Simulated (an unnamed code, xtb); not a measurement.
Molecule: germane, GeH₄ (charge 0, singlet). SMILES: [GeH4]

Atoms: Ge1, H2, H3, H4, H5. Bonds: Ge1-H2, Ge1-H3, Ge1-H4, Ge1-H5.

Optimised bond lengths (Å) and angles (degrees) at several levels: GFN2-xTB with xtb; HF/def2-TZVP with the unnamed code; wB97X-V/def2-TZVP with the unnamed code.

```csv
coordinate,GFN2-xTB,HF/def2-TZVP,wB97X-V/def2-TZVP
Ge1-H2,1.483,1.534,1.532
H2-Ge1-H3,109.5,109.5,109.5
```
